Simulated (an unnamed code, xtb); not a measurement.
One start relaxed at several levels (xtb for GFN2-xTB, else the unnamed code in def2-TZVP; the unnamed code runs unrestricted): GeFCl2, start shape: T-shaped, trans Cl/Cl.

```xyz
4

Ge     0.0225    -0.3133     0.2875
Cl     0.6826     1.0861     1.7605
Cl    -0.6377    -1.7126    -1.1854
F     -0.0674     0.9398    -0.8626
```
Charge 0, spin multiplicity 2.

The start has about C2v symmetry, which a relaxation tends to keep; saddle points are then followed down their imaginary modes, and whether a run stops on one can hang on numerical noise. Bonds are judged by distance (1.2 times the sum of covalent radii, 1.32 for bridging hydrogen, 1.5 where pieces are held stiffly; atoms across a flat four-ring of two O, N, S or halogen bridges, and doubly bridged s-block atoms, are not joined).

The multiplicity alone is fixed; the levels may sit in different spatial states.

```tsv
level	first stationary point	lowering from it (kcal/mol)	final structure	point group	Cl–Ge bonds (Å)	F–Ge bonds (Å)	lowest mode (cm⁻¹)	rough cost (core-s, shared machine)
GFN2-xTB	minimum	0.0	same bonds, pyramidal, angles summing to 312°	Cs	2.185	1.843	94	-
PBE0-D3(BJ)	first-order saddle, 192i cm⁻¹	19.6	same bonds, pyramidal, angles summing to 323°	Cs	2.143	1.730	129	300
```

GFN2-xTB: The run left the plane of its flat start without a push: numerical noise or an electronic solution of lower symmetry broke it.
GFN2-xTB: This xTB method has no spin polarisation; the multiplicity only sets the occupations.
PBE0-D3(BJ): At the end point <S²> = 0.75.
